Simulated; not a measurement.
Dibenziodolium (C12H8I⁺). Total charge 1; singlet. Geometry PBE-D4/def2-SVP, basis def2-TZVP.

```xyz
21

C    -2.980    1.807   -0.784
C    -3.003    0.918    0.304
C    -1.866    0.183    0.658
C    -0.662    0.315   -0.072
C    -0.706    1.222   -1.152
C    -1.808    1.975   -1.542
I     1.192    1.295   -2.139
C     1.701   -0.140   -0.635
C     2.959   -0.723   -0.520
C     3.125   -1.648    0.527
C     2.058   -1.946    1.391
C     0.811   -1.332    1.232
C     0.590   -0.394    0.197
H    -3.877    2.382   -1.055
H    -3.927    0.797    0.888
H    -1.903   -0.508    1.513
H    -1.786    2.669   -2.394
H     3.791   -0.488   -1.198
H     4.103   -2.135    0.658
H     2.203   -2.671    2.204
H    -0.013   -1.577    1.919
```

| run | HOMO (eV) | LUMO (eV) |
| --- | --- | --- |
| A | -10.71 | -6.80 |
| B | -10.00 | -7.52 |
| C | -9.85 | -7.64 |
| D | -10.32 | -7.21 |

In the def2 sets I takes a core potential; there is no spin–orbit coupling.

Task: The runs used PBE, PBE0, r2SCAN, r2SCANh. Estimate which is which.

Result: A PBE0 (25 % exact exchange); B r2SCAN (0 % exact exchange); C PBE (0 % exact exchange); D r2SCANh (10 % exact exchange). Exact exchange lowers occupied and raises empty levels; among semilocal functionals meta-GGAs tend to open the gap a little, and such runs are hard to tell apart. The gap grows from 2.21 eV (PBE) to 3.90 eV (PBE0).

Cost: 4 timed runs behind this (inputs of 21 atoms) needed 18 to 63 s of wall time each, on 4 threads of Arm Neoverse V1. Among them: PBE-D4/def2-TZVP single point, 18 s. Launch command: `dft run in.yaml --threads 4 --pin off --events-out ev --progress --plain --max-ram 6963MiB`. The hosts were shared, and the program was a development build.
